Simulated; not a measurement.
A structure relaxed at PBE0-D4/def2-TZVP, charge 0, multiplicity 1:

```xyz
7

F     0.996    1.558    0.683
C     0.370    0.352    0.758
Si   -0.247   -0.466   -0.791
Se   -1.637    0.437    0.701
H     0.711   -0.197    1.630
H    -0.009    0.254   -2.060
H    -0.184   -1.939   -0.922
```

**Question.** Give its formula and SMILES.

**Answer.** CH3FSeSi, `FC1[SiH2][Se]1`.

**Question.** Summarise the bond lengths by kind.

**Answer.** 1 × C–F 1.361 Å; 1 × C–Si 1.857 Å; 1 × C–Se 2.010 Å; 1 × C–H 1.086 Å; 1 × Se–Si 2.230 Å; 2 × H–Si 1.478 to 1.480 Å.

Computed with an electronic-structure code.

Wall-clock time of a run on this molecule: PBE0-D4/def2-TZVP vibrational analysis, 1.7 min. It ran on 2 threads of AMD EPYC 7B13. Shared host; development build.
